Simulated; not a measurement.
Reactions of H₉N₃Si₂ (`N[SiH](N)N[SiH3]`).

Program: an electronic-structure code. Geometries: PBE0-D4/def2-TZVP. ΔE: electronic, gas phase. CBS: MP2 limit from def2 TZ/QZ plus the TZ coupled-cluster correction, frozen cores. This one scheme is used for every species. Functionals use def2-TZVPP. B3LYP here is the variant with VWN-RPA as its local correlation; programs differ in this. No spin–orbit coupling; open shells (•) take unrestricted orbitals. One conformer a species, not always the lowest. Close contacts that the SMILES don't draw, and that count in the energies: H···Al 2.00 Å in `C[SiH]([AlH2])N[SiH3]`.

```tsv
reaction	MP2/CBS(def2) (kJ/mol)	ωB97M-V (kJ/mol)	B2PLYP (kJ/mol)	B3LYP-D4 (kJ/mol)	CCSD(T)/CBS(def2) (kJ/mol)
`N[SiH](N)N[SiH3]` → `N[SiH3]` + `N[Si]N`	218	197	191	195	205
`N[SiH](N)N[SiH3]` + HCl → `N[SiH](Cl)N[SiH3]` + NH₃	-53	-49	-48	-48	-49
`N[SiH](N)N[SiH3]` + CH₃OH → `CO[SiH](N)N` + `N[SiH3]`	-35	-37	-40	-37	-35
`N[SiH](N)N[SiH3]` + `C[SiH](N)[AlH2]` → `C[SiH]([AlH2])N[SiH3]` + `N[SiH](N)N`	-20	-20	-15	-16	-19
`N[SiH](N)N[SiH3]` + `COB(O)O` → `COB(O)O[SiH3]` + `N[SiH](N)N`	-20	-19	-23	-21	-21
`N[SiH](N)N[SiH3]` → `NN[SiH3]` + `N[SiH]`	515	474	470	467	487
`N[SiH](N)N[SiH3]` → `N[SiH](N)N` + `[SiH2]`	313	287	286	288	291
`N[SiH](N)N[SiH3]` + `OC(O)[SiH3]` → `OC([SiH3])O[SiH3]` + `N[SiH](N)N`	-29	-27	-31	-30	-28
`N[SiH](N)N[SiH3]` → `[NH][SiH3]`• + `N[SiH]N`•	547	516	491	485	517
`N[SiH](N)N[SiH3]` + CH₃NH₂ → `CN[SiH](N)N` + `N[SiH3]`	12	12	11	12	13
```

Largest T1 diagnostic: 0.015, for `N[SiH]`.

Wall-clock times of runs on species here (2 to 15 atoms): PBE0-D4/def2-TZVPP single point (22 runs), 0.2 to 15 s each on 2 to 4 threads, plus one NVIDIA H100 GPU for 3 of the runs; PBE0-D4/def2-TZVP vibrational analysis (14 runs), 0.9 s to 2.6 min each on 2 to 4 threads. They ran on various AMD EPYC and Arm Neoverse processors (where recorded). Some hosts and some GPUs were shared, so the times are rough. The program was a development build.
